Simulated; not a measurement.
Consider the formal exchange of groups at a Ga–C bond: `C[CH](F)[GaH2]` + `C[S][GeH2][OH]` → `[OH][GeH2][S][GaH2]` + `CC(C)F`.

Calculated with an electronic-structure code (gas phase, PBE0-D4/def2-TZVP geometries, no zero-point term in ΔE). CCSD(T)/CBS adds triple-zeta CCSD(T) − MP2 to the extrapolated MP2 energy (def2 sets, frozen cores). DFT in def2-TZVPP. For Ga, Ge outer-core shells are correlated without core-valence functions, which leaves a few kJ/mol of doubt a bond. Scalar relativity is left out up to krypton. Each species was taken in one conformer, which may not be the lowest. Close contacts that the SMILES don't draw, and that count in the energies: Ga···O 2.10 Å in `[OH][GeH2][S][GaH2]`.

`C[CH](F)[GaH2]`:

Cartesian coordinates in Å:
```
C -0.900 -0.416 0.896
C 0.127 0.519 0.321
F -0.533 1.674 -0.174
Ga 1.101 -0.088 -1.324
H -1.485 0.075 1.680
H -1.587 -0.780 0.128
H -0.402 -1.283 1.341
H 0.801 0.877 1.105
H 2.582 0.356 -1.595
H 0.296 -0.933 -2.377
```

`C[S][GeH2][OH]`:

Cartesian coordinates in Å:
```
C 0.900 -0.467 1.404
S 0.859 1.109 0.504
Ge -0.859 0.751 -0.839
O -0.416 -0.115 -2.331
H 1.270 -1.278 0.777
H -0.083 -0.722 1.801
H 1.589 -0.332 2.238
H -1.382 2.099 -1.336
H -1.890 -0.088 -0.055
H 0.011 -0.958 -2.164
```

`[OH][GeH2][S][GaH2]`:

Z-matrix (Å, degrees):
```
Ge
S 1 2.154
Ga 1 2.954 2 51.5
O 1 1.866 2 95.6 3 -9.9
H 1 1.536 2 117.4 3 -121.6
H 1 1.541 2 118.4 3 99.8
H 3 1.562 1 123.7 2 -91.7
H 3 1.570 1 107.2 2 107.8
H 4 0.962 1 116.0 2 135.0
```

`CC(C)F`:

Cartesian coordinates in Å:
```
C -1.275 0.154 -0.094
C 0.045 -0.222 0.531
C 1.241 0.102 -0.328
F 0.039 -1.597 0.771
H -2.103 -0.147 0.550
H -1.329 1.235 -0.244
H -1.390 -0.336 -1.063
H 0.146 0.254 1.513
H 1.155 -0.389 -1.300
H 2.161 -0.234 0.153
H 1.310 1.180 -0.490
```

(1) Is it downhill or uphill in electronic energy at CCSD(T)/CBS, and by how much? (An estimate is asked.)

(2) What do these levels give: r2SCAN-D4, ωB97X-V, SCS-MP2/def2-TZVPP, HF/def2-QZVPP, SCS-MP2/def2-QZVPP, MP2/CBS(def2)? (Estimate.)

Largest T1 diagnostic among the species: 0.012.

Answers

(1) The calculation gave: Downhill: ΔE = -50.6 kcal/mol.

(2) Computed: r2SCAN-D4 -51.0, ωB97X-V -50.1, SCS-MP2/def2-TZVPP -51.6, HF/def2-QZVPP -52.1, SCS-MP2/def2-QZVPP -50.7, MP2/CBS(def2) -51.5 kcal/mol.

From PBE to PBE0 (25 % exact exchange), in def2-TZVPP and without D4, ΔE moves by −3.6 kcal/mol. The D4 term adds −1.1 kcal/mol with B3LYP and −0.5 kcal/mol with PBE0; it sums over pairs of atoms, weighted by their polarisabilities, and B3LYP, whose exchange is more repulsive, gets the larger term.

B3LYP here is the variant with VWN-RPA as its local correlation; programs differ in this.

Wall-clock times of runs on species here (9 to 11 atoms): PBE0-D4/def2-TZVPP single point (4 runs), 2.5 to 5.5 s each; r2SCAN-D4/def2-TZVPP single point (4 runs), 4.1 to 8.5 s each; wB97X-V/def2-TZVPP single point (4 runs), 6.5 to 13 s each; PBE0-D4/def2-TZVP relaxation (4 runs), 16 s to 5.6 min each; PBE0-D4/def2-TZVP vibrational analysis (3 runs), 1.9 to 2.8 min each; CCSD(T)/def2-TZVPP single point (4 runs), 69 s to 4.3 min each. They ran on 2 to 4 threads of Arm Neoverse N1 or Arm Neoverse V1 (where recorded). Some hosts were shared, and the program was a development build.
